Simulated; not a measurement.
The first iterations of a band of C₄H₁₂AlF (18 atoms, charge 0, multiplicity 1).

Method: RHF/def2-SVP.

```
movable images  : 7
climbing image  : yes
spring          : 5.0 eV/Å²
optimiser       : quadratic models (default)
start path      : through a guess of the saddle point
force threshold : 0.5 eV/Å
iteration limit : 60
end points      : relaxed
```

First end point:

```xyz
18
Properties=species:S:1:pos:R:3
Al -0.055 0.375 -0.033
H -0.211 0.844 1.492
C 1.716 0.580 -0.903
H 1.798 -0.153 -1.716
H 1.723 1.556 -1.411
C 2.949 0.479 0.008
H 3.885 0.619 -0.540
H 2.925 1.229 0.803
H 3.010 -0.500 0.495
C -1.721 0.170 -1.090
H -2.438 -0.411 -0.494
H -2.177 1.167 -1.166
C -1.605 -0.440 -2.495
H -2.572 -0.498 -3.003
H -0.940 0.147 -3.135
H -1.199 -1.456 -2.464
F 0.191 -1.676 0.706
H 0.170 -1.704 1.616
```

Last end point:

```xyz
18
Properties=species:S:1:pos:R:3
Al 0.152 -0.619 -0.415
H -0.447 1.431 2.828
C 1.824 0.151 -1.107
H 2.111 -0.445 -1.985
H 1.595 1.143 -1.520
C 3.010 0.246 -0.136
H 3.897 0.664 -0.620
H 2.779 0.882 0.722
H 3.286 -0.733 0.262
C -1.589 -0.654 -1.327
H -1.871 -1.708 -1.448
H -2.333 -0.255 -0.626
C -1.698 0.071 -2.676
H -2.700 -0.012 -3.103
H -1.477 1.138 -2.582
H -1.000 -0.334 -3.413
F 0.205 -1.344 1.083
H -0.295 0.705 2.733
```

| iteration | highest image above the first end (eV) | largest band force component (eV/Å) |
| --- | --- | --- |
| 1 | 5.438 | 21.625 |
| 2 | 0.821 | 6.654 |
| 3 | 0.628 | 2.063 |

Does the band converge within its limit, and where does its top end?

The forces met the threshold. It ended after 10 iterations with the highest image 0.118 eV above the first end. The threshold of 0.5 eV/Å is loose, so the images may lie well off the minimum-energy path. The order of the point at the top wasn't checked. The orbitals stay closed-shell, which can raise the energy where a bond breaks towards radicals; this wasn't checked here.

Run time: 90 s on 4 threads of Intel(R) Xeon(R) 6975P-C (Granite Rapids), with other jobs on the host, peak memory 0.43 GiB.
